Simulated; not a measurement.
# Correcting a cheap level on molecular compounds of Au

The vertical ionisation energy (cation less neutral) in eV of 7 molecular compounds of Au: x at B2PLYP/def2-TZVPP, y at CCSD(T)/def2-TZVPP. Shapes, held fixed at every level: PBE0-D4/def2-TZVP. Flexible molecules stand in one conformer, not always the lowest. Programs: an electronic-structure code.

| molecule | x (eV) | y (eV) |
| --- | --- | --- |
| C4H9AuN2 (SMILES CC#[N+][Au-][N](C)C) | 6.27 | 6.23 |
| Au(NH3)(SH) | 7.78 | 7.76 |
| C2H7AuS2 (SMILES C[S+](C)[Au-][SH]) | 7.81 | 7.79 |
| Au(OH)(OH2) | 8.97 | ? |
| AuBr (bromogold) | 10.02 | 9.92 |
| AuOH (SMILES [OH][Au]) | 10.04 | 9.84 |
| AuCl (gold monochloride) | 10.46 | 10.36 |

**Question.** Fit y = c + s·x to the known rows and predict y for Au(OH)(OH2).

**Answer.** 
1. Means of the 6 rows: x = 8.7300, y = 8.650.
2. Σ(Δx)² = 14.174, Σ(Δx·Δy) = 13.745, so the slope is 13.745/14.174 = 0.96973.
3. Intercept: 8.650 − (0.96973) × 8.7300 = 0.184. The largest residual of the fit is 0.080.
4. Au(OH)(OH2): 0.184 + 0.96973 × 8.97 = 8.88 eV.

CCSD(T)/def2-TZVPP gives 8.87 eV, so the prediction is off by +0.01 eV, within the largest residual. Uncorrected, B2PLYP/def2-TZVPP misses Au(OH)(OH2) by +0.10 eV, and the other rows by 0.08 on average. The line removes about 90 % of this miss, partly by chance. Left out in turn, the other rows are missed by 0.06 eV on average. Cations run unrestricted. For atoms past krypton def2 sets carry core potentials with scalar relativity. Relativity is left out for Br. Outer-core shells of Au, Br are correlated, in sets that cover them unevenly.

Time and hardware: 14 timed runs behind this (inputs of 2 to 16 atoms) took 1.4 to 65 s of wall time each (median 5.7 s), on 2 to 4 threads of AMD EPYC 7R13 (where recorded), plus one NVIDIA H100 GPU for 5 of the runs. Some hosts and some GPUs were shared with other jobs. The program was a development build.
